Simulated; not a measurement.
Species: Ra II. Configuration: [Rn] 6d1 (not the ground configuration).

All-electron calculation, scalar-relativistic Kohn-Sham, BLYP, spin-polarised, spherical densities, finite nucleus; open shells are filled with parallel spins first (spin-orbit coupling, left out, can overturn this in heavy ions); Fermi nuclear charge, rms radius 5.7211 fm. Program: a radial shooting solver on a logarithmic mesh with Libxc functionals.

Energy parts (hartree):
total: -24963.8704
kinetic: 28829.7352
electron-nucleus: -62742.3760
Hartree: 9385.9516
exchange-correlation: -437.1813

Orbitals (lengths in bohr, moments of r in powers of bohr; r(90%) holds 90 % of the orbital's charge):
orbital,occ.,eigenvalue (hartree),<r^2>,r(90%)
1s up,1,-3826.843,0.0002963,0.0269
1s down,1,-3826.843,0.0002963,0.0269
2s up,1,-703.5175,0.004453,0.0954
2s down,1,-703.5172,0.004453,0.0954
2p up,3,-593.1557,0.003896,0.0922
2p down,3,-593.1554,0.003896,0.0922
3s up,1,-174.6368,0.02853,0.232
3s down,1,-174.6367,0.02853,0.232
3p up,3,-143.6162,0.03012,0.241
3p down,3,-143.6160,0.03012,0.241
3d up,5,-114.7585,0.02501,0.226
3d down,5,-114.7583,0.02501,0.226
4s up,1,-42.95679,0.1334,0.492
4s down,1,-42.95655,0.1334,0.492
4p up,3,-32.80178,0.1544,0.533
4p down,3,-32.80156,0.1544,0.533
4d up,5,-21.93003,0.1700,0.570
4d down,5,-21.92976,0.1700,0.570
4f up,7,-10.17868,0.1772,0.606
4f down,7,-10.17838,0.1772,0.605
5s up,1,-9.06519,0.5983,1.03
5s down,1,-9.06423,0.5983,1.03
5p up,3,-6.02995,0.7651,1.18
5p down,3,-6.02906,0.7652,1.18
5d up,5,-2.70673,1.130,1.46
5d down,5,-2.70596,1.130,1.46
6s up,1,-1.45048,3.147,2.40
6s down,1,-1.44603,3.130,2.39
6p up,3,-0.77885,4.988,3.06
6p down,3,-0.76952,4.945,3.04
6d up,1,-0.20769,15.85,5.67
6d down,0,-0.19423,16.26,5.76

The highest occupied level is 6d up at -5.652 eV. Spin moment in Bohr magnetons: 1. The electron density at the nucleus is 4.85e+06 e/bohr^3 (large components only).

The run behind this took 0.42 s on one thread (processor not recorded).
